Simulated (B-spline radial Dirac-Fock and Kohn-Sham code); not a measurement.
Scattering functions of Fm⁹⁺

System: the Fm⁹⁺ ion, [Rn] 5f5.

The computed values come from an atomic code on a B-spline grid: configuration-average Dirac-Fock orbitals. f₀ is the Fourier transform of the spherical electron density, S the Waller-Hartree incoherent function, and s = sin θ/λ.

```
s (Å⁻¹)      f₀       S
      0  91.000   0.000
   0.08  89.500   1.395
   0.09  89.113   1.741
   0.11  88.221   2.518
   0.13  87.182   3.388
   0.16  85.386   4.815
   0.19  83.354   6.326
   0.24  79.609   8.895
   0.28  76.443  10.928
   0.34  71.677  13.890
   0.42  65.696  17.639
    0.5  60.412  21.074
   0.61  54.298  25.242
   0.74  48.406  29.644
   0.89  42.831  34.340
   1.08  37.108  39.682
    1.3  31.834  44.970
   1.58  26.472  50.262
   1.91  21.507  55.065
   2.31  17.290  59.948
   2.79  14.328  65.014
   3.37  12.197  69.965
   4.08  10.024  74.292
```

f₀ starts at the number of electrons, 91, and has fallen to half at s ≈ 0.82 Å⁻¹. The sum of ⟨r²⟩ over the electrons is 32.52 bohr².
